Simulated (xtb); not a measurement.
xtb input (GFN2-xTB):

```bash
xtb mol.xyz --gfn 2 --sp --chrg 0 --uhf 0
```
mol.xyz:
```
18

C      2.37374542    -0.43558128    -0.51488565
C      1.54771850    -0.30890128     0.72797045
C      0.24263927    -0.06408444     0.81699341
C     -0.74107523     0.14853751    -0.29812615
C     -1.36562067     1.54618005    -0.20085044
C     -1.82633131    -0.93515893    -0.26760860
H      1.79183517    -0.30308973    -1.42549594
H      3.17966101     0.30418967    -0.52028920
H      2.85260631    -1.41806762    -0.56200635
H      2.09629166    -0.43534193     1.65737021
H     -0.19155265    -0.00611147     1.81331768
H     -0.22262041     0.07806496    -1.25689449
H     -2.08724085     1.70763570    -1.00476117
H     -1.89124772     1.66869321     0.74988160
H     -0.60227793     2.32311795    -0.26316869
H     -2.55025129    -0.78477525    -1.07161268
H     -1.39185176    -1.92976585    -0.37795084
H     -2.36980760    -0.91049919     0.68065155
```

Output:

```
           -------------------------------------------------
          |                Calculation Setup                |
           -------------------------------------------------

           -------------------------------------------------
          |                 G F N 2 - x T B                 |
           -------------------------------------------------

        Reference                      10.1021/acs.jctc.8b01176
      * Hamiltonian:
        H0-scaling (s, p, d)           1.850000    2.230000    2.230000
        zeta-weighting                 0.500000
      * Dispersion:
        s8                             2.700000
        a1                             0.520000
        a2                             5.000000
        s9                             5.000000
      * Repulsion:
        kExp                           1.500000    1.000000
        rExp                           1.000000
      * Coulomb:
        alpha                          2.000000
        third order                    shell-resolved
        anisotropic                    true
        a3                             3.000000
        a5                             4.000000
        cn-shift                       1.200000
        cn-exp                         4.000000
        max-rad                        5.000000

          ...................................................
          :                      SETUP                      :
          :.................................................:
          :  # basis functions                  36          :
          :  # atomic orbitals                  36          :
          :  # shells                           24          :
          :  # electrons                        36          :
          :  max. iterations                   250          :
          :  Hamiltonian                  GFN2-xTB          :
          :  restarted?                      false          :
          :  GBSA solvation                  false          :
          :  PC potential                    false          :
          :  electronic temp.          300.0000000     K    :
          :  accuracy                    1.0000000          :
          :  -> integral cutoff          0.2500000E+02      :
          :  -> integral neglect         0.1000000E-07      :
          :  -> SCF convergence          0.1000000E-05 Eh   :
          :  -> wf. convergence          0.1000000E-03 e    :
          :  Broyden damping             0.4000000          :
          :  net charge                          0          :
          :  unpaired electrons                  0          :
          ...................................................

 iter      E             dE          RMSdq      gap      omega  full diag
   1    -19.2106486 -0.192106E+02  0.318E+00    5.25       0.0  T
   2    -19.2473347 -0.366860E-01  0.178E+00    5.22       1.0  T
   3    -19.2478055 -0.470805E-03  0.744E-01    5.18       1.0  T
   4    -19.2469443  0.861193E-03  0.357E-01    5.19       1.0  T
   5    -19.2485464 -0.160211E-02  0.762E-02    5.18       1.0  T
   6    -19.2485794 -0.330254E-04  0.374E-02    5.18       1.0  T
   7    -19.2485810 -0.157932E-05  0.637E-03    5.18       3.7  T
   8    -19.2485811 -0.921006E-07  0.123E-03    5.18      19.2  T
   9    -19.2485811 -0.162144E-08  0.378E-04    5.18      62.4  T
  10    -19.2485811 -0.286605E-09  0.113E-04    5.18     208.5  T

   *** convergence criteria satisfied after 10 iterations ***

         #    Occupation            Energy/Eh            Energy/eV
      -------------------------------------------------------------
         1        2.0000           -0.6217176             -16.9178
       ...           ...                  ...                  ...
        12        2.0000           -0.4589165             -12.4878
        13        2.0000           -0.4540086             -12.3542
        14        2.0000           -0.4424147             -12.0387
        15        2.0000           -0.4391228             -11.9491
        16        2.0000           -0.4255918             -11.5809
        17        2.0000           -0.4094835             -11.1426
        18        2.0000           -0.3829629             -10.4210 (HOMO)
        19                         -0.1926143              -5.2413 (LUMO)
        20                          0.0854413               2.3250
        21                          0.1081563               2.9431
        22                          0.1145141               3.1161
        23                          0.1245982               3.3905
       ...                                ...                  ...
        36                          0.6326357              17.2149
      -------------------------------------------------------------
                  HL-Gap            0.1903486 Eh            5.1796 eV
             Fermi-level           -0.2877886 Eh           -7.8311 eV

 SCC (total)                   0 d,  0 h,  0 min,  0.007 sec
 SCC setup                      ...        0 min,  0.000 sec (  1.197%)
 Dispersion                     ...        0 min,  0.000 sec (  1.572%)
 classical contributions        ...        0 min,  0.000 sec (  0.391%)
 integral evaluation            ...        0 min,  0.001 sec ( 13.959%)
 iterations                     ...        0 min,  0.003 sec ( 46.448%)
 molecular gradient             ...        0 min,  0.002 sec ( 34.474%)
 printout                       ...        0 min,  0.000 sec (  1.733%)

         :::::::::::::::::::::::::::::::::::::::::::::::::::::
         ::                     SUMMARY                     ::
         :::::::::::::::::::::::::::::::::::::::::::::::::::::
         :: total energy             -18.940048030693 Eh    ::
         :: gradient norm              0.013749331046 Eh/a0 ::
         :: HOMO-LUMO gap              5.179648861254 eV    ::
         ::.................................................::
         :: SCC energy               -19.248539025562 Eh    ::
         :: -> isotropic ES            0.003616296151 Eh    ::
         :: -> anisotropic ES          0.006482012451 Eh    ::
         :: -> anisotropic XC          0.013274748520 Eh    ::
         :: -> dispersion             -0.010314560852 Eh    ::
         :: repulsion energy           0.308490994869 Eh    ::
         :: add. restraining           0.000000000000 Eh    ::
         :: total charge               0.000000000000 e     ::
         :::::::::::::::::::::::::::::::::::::::::::::::::::::

           -------------------------------------------------
          |                Property Printout                |
           -------------------------------------------------

    * Orbital Energies and Occupations

         #    Occupation            Energy/Eh            Energy/eV
      -------------------------------------------------------------
         1        2.0000           -0.6217176             -16.9178
       ...           ...                  ...                  ...
         6        2.0000           -0.5314010             -14.4602
         7        2.0000           -0.5099125             -13.8754
         8        2.0000           -0.4936526             -13.4330
         9        2.0000           -0.4856276             -13.2146
        10        2.0000           -0.4840277             -13.1711
        11        2.0000           -0.4749565             -12.9242
        12        2.0000           -0.4589165             -12.4878
        13        2.0000           -0.4540086             -12.3542
        14        2.0000           -0.4424147             -12.0387
        15        2.0000           -0.4391228             -11.9491
        16        2.0000           -0.4255918             -11.5809
        17        2.0000           -0.4094835             -11.1426
        18        2.0000           -0.3829629             -10.4210 (HOMO)
        19                         -0.1926143              -5.2413 (LUMO)
        20                          0.0854413               2.3250
        21                          0.1081563               2.9431
        22                          0.1145141               3.1161
        23                          0.1245982               3.3905
        24                          0.1400086               3.8098
        25                          0.1651039               4.4927
        26                          0.1743239               4.7436
        27                          0.2006128               5.4590
        28                          0.2023042               5.5050
        29                          0.2148590               5.8466
       ...                                ...                  ...
        36                          0.6326357              17.2149
      -------------------------------------------------------------
                  HL-Gap            0.1903486 Eh            5.1796 eV
             Fermi-level           -0.2877886 Eh           -7.8311 eV

     #   Z          covCN         q      C6AA      α(0)
     1   6 C        3.752    -0.099    22.447     6.756
     2   6 C        2.884    -0.040    28.998     8.828
     3   6 C        2.893    -0.047    29.159     8.853
     4   6 C        3.851    -0.007    20.675     6.467
     5   6 C        3.754    -0.101    22.478     6.760
     6   6 C        3.754    -0.101    22.478     6.760
     7   1 H        0.925     0.038     2.475     2.460
     8   1 H        0.924     0.039     2.459     2.452
     9   1 H        0.924     0.039     2.459     2.452
    10   1 H        0.925     0.024     2.668     2.554
    11   1 H        0.925     0.025     2.656     2.549
    12   1 H        0.924     0.032     2.554     2.499
    13   1 H        0.924     0.033     2.551     2.498
    14   1 H        0.924     0.034     2.536     2.490
    15   1 H        0.924     0.032     2.562     2.503
    16   1 H        0.924     0.033     2.550     2.497
    17   1 H        0.924     0.032     2.561     2.503
    18   1 H        0.924     0.034     2.536     2.490

 Mol. C6AA /au·bohr⁶  :       2364.657077
 Mol. C8AA /au·bohr⁸  :      50697.029357
 Mol. α(0) /au        :         74.373656

Wiberg/Mayer (AO) data.
largest (>0.10) Wiberg bond orders for each atom

 ---------------------------------------------------------------------------
     #   Z sym  total        # sym  WBO       # sym  WBO       # sym  WBO
 ---------------------------------------------------------------------------
     1   6 C    3.997 --     2 C    1.038     7 H    0.980     8 H    0.971
                             9 H    0.971
     2   6 C    3.990 --     3 C    1.927     1 C    1.038    10 H    0.967
     3   6 C    3.989 --     2 C    1.927     4 C    1.013    11 H    0.966
     4   6 C    3.996 --     3 C    1.013     5 C    0.995     6 C    0.995
                            12 H    0.962
     5   6 C    3.997 --     4 C    0.995    15 H    0.988    14 H    0.987
                            13 H    0.986
     6   6 C    3.997 --     4 C    0.995    17 H    0.988    18 H    0.987
                            16 H    0.986
     7   1 H    0.999 --     1 C    0.980
     8   1 H    0.998 --     1 C    0.971
     9   1 H    0.998 --     1 C    0.971
    10   1 H    0.999 --     2 C    0.967
    11   1 H    0.999 --     3 C    0.966
    12   1 H    0.999 --     4 C    0.962
    13   1 H    0.998 --     5 C    0.986
    14   1 H    0.999 --     5 C    0.987
    15   1 H    0.999 --     5 C    0.988
    16   1 H    0.998 --     6 C    0.986
    17   1 H    0.999 --     6 C    0.988
    18   1 H    0.999 --     6 C    0.987
 ---------------------------------------------------------------------------

Topologies differ in total number of bonds
Writing topology from bond orders to xtbtopo.mol

molecular dipole:
                 x           y           z       tot (Debye)
 q only:        0.010       0.001      -0.111
   full:        0.022      -0.002      -0.115       0.297
Note: The following floating-point exceptions are signalling: IEEE_UNDERFLOW_FLAG IEEE_DENORMAL
normal termination of xtb
molecular quadrupole (traceless):
                xx          xy          yy          xz          yz          zz
 q only:        0.741      -0.237      -0.521      -0.404       0.068      -0.220
  q+dip:        1.728      -0.775      -2.293      -0.491       0.017       0.565
   full:        1.180      -0.470      -1.277      -0.461       0.050       0.097

           -------------------------------------------------
          | TOTAL ENERGY              -18.940048030693 Eh   |
          | GRADIENT NORM               0.013749331046 Eh/α |
          | HOMO-LUMO GAP               5.179648861254 eV   |
           -------------------------------------------------

------------------------------------------------------------------------
------------------------------------------------------------------------
 total:
 SCF:
```
